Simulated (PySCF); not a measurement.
## Correlation energy of No⁸⁵⁺ (nobelium, charge +85)

[Ne] 3s2 3p5, 2P determinant. Calculation: PySCF 2.14, in an uncontracted even-tempered set (16 s from 32 bohr⁻², ratio 2.5; 10 p from 42 bohr⁻², ratio 2.5; 4 d from 160 bohr⁻², ratio 2.7; 4 f from 250 bohr⁻², ratio 2.7); no relativity, point nucleus. Frozen: 1s2; 15 electrons correlated; the 17 highest virtual orbitals of each spin left out.

```csv
level,correlation energy (mhartree)
CCSD,-639.07
(T),-0.60
CCSD(T),-639.67
```

Diagnostics: T1 = 0.00027, D1 = 0.0014, largest double amplitude 0.017.

A non-relativistic calculation at this Z misses sizeable relativistic shifts. Spin-orbit coupling, absent here, splits the open shell strongly.

Cost of the coupled-cluster step: about 40 core-seconds, for 15 correlated electrons.

At this charge a non-relativistic calculation is a model, useful for the Z dependence of the correlation energy.
